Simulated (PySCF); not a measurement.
Po(3+) (polonium, charge +3): UHF calculation

Configuration: [Xe] 4f14 5d10 6s2 6p1, 2P determinant. Computed with PySCF 2.14 in def2-TZVPPD with the def2 core potential (60 electrons) (7s6p4d2f, 59 functions), with scalar relativity through the core potential.

```
Total energy                                                  : -234.876012 hartree
One-electron energy                                           : -387.6589 hartree
Hartree (Coulomb) energy                                      : 169.2146 hartree
Exchange energy                                               : -16.4317 hartree
⟨S²⟩                                                          : 0.7551
⟨L²⟩                                                          : 2.015
Sum of ⟨r⟩                                                    : 25.42 bohr
Sum of ⟨r²⟩                                                   : 37.87 bohr²
Traceless quadrupole moment −½Σ⟨3z² − r²⟩ along its main axis : -2.62 e·bohr²
```

```csv
shell,electrons,mean orbital energy (eV),spread (eV),"rms radius, mean of both spins (bohr)"
5s α,1,-226.21,0,0.875
5s β,1,-225.97,0,0.875
5p α,3,-156.41,0.221,0.989
5p β,3,-156.22,0.777,0.989
5d α,5,-71.569,0.512,1.24
5d β,5,-71.347,0.903,1.24
6s α,1,-48.536,0,2.08
6s β,1,-46.124,0,2.08
6p α,1,-34.523,0,2.53
```

Energies and moments cover only the electrons outside the core potential. Spin-orbit coupling, absent here, splits the open shell strongly.
